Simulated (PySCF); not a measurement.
Level of theory: B3LYP-D3(BJ)/def2-TZVP // BP86-D3(BJ)/def2-SVP (PySCF). Gas-phase values, no solvent. One relaxed conformer stands for a flexible species; it need not be the lowest. B3LYP has the VWN-RPA correlation part, as in Gaussian. 

Reference species: [Zn(OCH3)(CH3)] (neutral, multiplicity 1).

| Quantity | Result |
|---|---|
| charge on the central atom (Mulliken) | 0.47 e |
| coordination number | 2 |

Changed species: [Zn(OCH3)(Br)] (Y = Br; the reference has Y = CH3).

Task: Predict the effect on the charge on the central atom (Mulliken) and coordination number.

Result: the charge on the central atom (Mulliken) increases by 0.08 e, to 0.55 e; the coordination number hardly moves.
